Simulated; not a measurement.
`SC#Cc1ccc(C#Cc2ccc(C#Cc3ccc(C#Cc4ccc(C#Cc5ccc(C#Cc6ccc(S)cc6)cc5)cc4)cc3)cc2)cc1`. Total charge 0; triplet. Geometry PBE-D4/def2-SVP, that of the neutral singlet.

```xyz
76

S    13.527    5.567  -17.035
C    12.571    5.030  -15.754
C    11.817    4.745  -14.819
C    10.954    4.402  -13.744
C    11.043    3.131  -13.115
C    10.196    2.796  -12.062
C     9.219    3.715  -11.589
C     8.355    3.372  -10.517
C     7.603    3.073   -9.585
C     6.740    2.730   -8.512
C     6.921    1.519   -7.789
C     6.076    1.184   -6.735
C     5.006    2.040   -6.358
C     4.143    1.697   -5.284
C     3.394    1.397   -4.350
C     2.535    1.053   -3.274
C     1.272    1.688   -3.117
C     0.428    1.346   -2.064
C     0.810    0.361   -1.113
C    -0.048    0.017   -0.036
C    -0.792   -0.283    0.902
C    -1.647   -0.629    1.982
C    -1.115   -1.145    3.194
C    -1.953   -1.479    4.256
C    -3.362   -1.323    4.150
C    -4.215   -1.669    5.230
C    -4.956   -1.970    6.170
C    -5.807   -2.316    7.252
C    -5.296   -2.432    8.573
C    -6.132   -2.768    9.635
C    -7.517   -3.011    9.425
C    -8.368   -3.356   10.507
C    -9.107   -3.656   11.448
C    -9.959   -4.000   12.532
C    -9.496   -3.943   13.872
C   -10.332   -4.280   14.938
C   -11.664   -4.687   14.702
S   -12.788   -5.131   15.996
C   -12.136   -4.749   13.371
C   -11.300   -4.411   12.308
C    -8.027   -2.899    8.103
C    -7.193   -2.556    7.042
C    -3.894   -0.811    2.935
C    -3.055   -0.467    1.878
C     2.074   -0.270   -1.268
C     2.915    0.064   -2.327
C     4.822    3.249   -7.083
C     5.671    3.587   -8.134
C     9.132    4.985  -12.220
C     9.979    5.322  -13.273
H    14.273    4.430  -17.188
H    11.793    2.409  -13.470
H    10.274    1.809  -11.584
H     7.744    0.847   -8.074
H     6.228    0.246   -6.182
H     0.968    2.455   -3.843
H    -0.547    1.842   -1.955
H    -0.027   -1.274    3.287
H    -1.529   -1.873    5.191
H    -4.227   -2.246    8.749
H    -5.725   -2.850   10.653
H    -8.461   -3.626   14.068
H    -9.947   -4.225   15.967
H   -11.925   -4.921   17.027
H   -13.171   -5.067   13.171
H   -11.678   -4.463   11.276
H    -9.096   -3.086    7.927
H    -7.600   -2.472    6.024
H    -4.982   -0.686    2.841
H    -3.479   -0.069    0.944
H     2.381   -1.035   -0.539
H     3.888   -0.435   -2.438
H     3.998    3.920   -6.800
H     5.521    4.527   -8.684
H     8.381    5.706  -11.865
H     9.900    6.310  -13.750
```

Single mean-field runs in def2-SVP are fitted with def2-universal-jkfit. At PBE0-D4/def2-SVP a singlet of charge 0 lies 2.30 eV below the triplet at the same geometry.

**Question.** Estimate the α-spin orbital energies around the gap (eV) with PBE-D4/def2-SVP, PBE0-D4/def2-SVP.

**Answer.** 
```
orbital  PBE-D4/def2-SVP  PBE0-D4/def2-SVP
 HOMO−5            -6.14             -7.26
 HOMO−4            -5.77             -6.82
 HOMO−3            -5.43             -6.35
 HOMO−2            -5.11             -6.08
 HOMO−1            -4.95             -5.73
   HOMO            -3.07             -3.53
   LUMO            -2.76             -2.31
 LUMO+1            -2.32             -1.82
 LUMO+2            -1.86             -1.26
 LUMO+3            -1.53             -0.76
 LUMO+4            -1.40             -0.56
 LUMO+5            -1.38             -0.54
 β HOMO            -5.00             -5.74
 β LUMO            -4.77             -4.67
```

Wall time of the runs with 76 atoms in the input: PBE-D4/def2-SVP single point, 9 s; PBE0-D4/def2-SVP single point, 18 s. They ran on one NVIDIA H100 GPU, with 4 threads of AMD EPYC 7R13. Launch command: `dft run in.yaml --threads 4 --pin off --events-out ev --progress --plain --max-ram 41984MiB --backend cuda --devices 0, --max-vram 37GiB`. The times give a sense of scale, and aren't a controlled comparison. The hosts and some GPUs were shared with other jobs. The program was a development build.
